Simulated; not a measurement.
Program: an electronic-structure code. Geometries: PBE0-D4/def2-TZVP. ΔE: electronic, gas phase. CBS: MP2 limit from def2 TZ/QZ plus the TZ coupled-cluster correction, frozen cores. This one scheme is used for every species. Functionals use def2-TZVPP. B3LYP here is the variant with VWN-RPA as its local correlation; programs differ in this. One conformer a species, not always the lowest.

Reaction (ligand exchange at the Si–C bond): `C[SiH2]CB(F)F` + `BS` → `BS[SiH2]C` + `CB(F)F`

`C[SiH2]CB(F)F`:

Z-matrix (Å, degrees):
```
C
Si 1 1.867
H 1 1.093 2 111.1
H 1 1.093 2 110.9 3 -120.0
H 1 1.092 2 110.7 3 120.1
C 2 1.891 1 111.1 3 60.3
H 2 1.489 1 110.4 3 -179.7
H 2 1.489 1 110.3 3 -60.4
B 6 1.543 2 112.1 1 -60.9
H 6 1.093 2 107.0 1 177.0
H 6 1.094 2 106.4 1 60.4
F 9 1.324 6 122.3 2 -92.0
F 9 1.326 6 121.9 2 85.6
```

`BS`:

```xyz
5

B    -0.290   -0.339    0.370
S     1.128    0.552   -0.186
H    -0.165   -0.923    1.401
H    -1.303   -0.349   -0.256
H     0.630    1.059   -1.328
```

`BS[SiH2]C`:

```xyz
11

B     2.268   -0.834    0.982
S     0.695   -1.389    0.382
Si   -0.211    0.511   -0.115
C    -1.912    0.180   -0.797
H     2.546    0.327    1.016
H     3.035   -1.671    1.350
H    -0.274    1.340    1.115
H     0.648    1.195   -1.115
H    -2.404    1.119   -1.062
H    -1.857   -0.442   -1.694
H    -2.533   -0.335   -0.061
```

`CB(F)F`:

Cartesian coordinates in Å:
```
C -0.463 0.203 -0.485
B 0.572 -0.274 0.574
F 1.560 -1.104 0.286
F 0.515 0.142 1.830
H -0.345 -0.297 -1.445
H -1.482 0.048 -0.121
H -0.357 1.281 -0.640
```

```
             level  ΔE (kcal/mol)  difference from CCSD(T)/CBS
         r2SCAN-D4          -11.1                          0.1
          B3LYP-D4          -11.0                          0.2
           ωB97X-V          -10.7                          0.5
           ωB97M-V          -10.5                          0.7
            r2SCAN          -11.2                          0.0
              PBE0          -11.3                         -0.1
    MP2/def2-TZVPP          -11.4                         -0.2
   CCSD/def2-TZVPP          -10.3                          0.9
CCSD(T)/def2-TZVPP          -10.4                          0.8
      HF/CBS(def2)          -11.9                         -0.7
       CCSD(T)/CBS          -11.2                            0
```

Largest T1 diagnostic among the species: 0.015.

CCSD(T)/CBS has its own doubt, a few kJ/mol and more with outer-core shells, so smaller differences from it don't rank the levels.

Wall times of runs on species here (5 to 13 atoms): PBE0-D4/def2-TZVPP single point (4 runs), 0.55 to 3.6 s each on 2 to 4 threads, plus one NVIDIA H100 GPU for one of the runs; B97M-V/def2-TZVPP single point (3 runs), 1.9 to 7.5 s each on 2 to 4 threads; wB97M-V/def2-TZVPP single point (4 runs), 2.1 to 11 s each on 2 to 4 threads, plus one NVIDIA H100 GPU for one of the runs; PBE0-D4/def2-TZVP vibrational analysis (3 runs), 8 s to 2.4 min each on 2 to 4 threads. They ran on various AMD EPYC, Arm Neoverse and Intel Xeon processors. The hosts and some GPUs were shared, so the times are rough. The program was a development build.
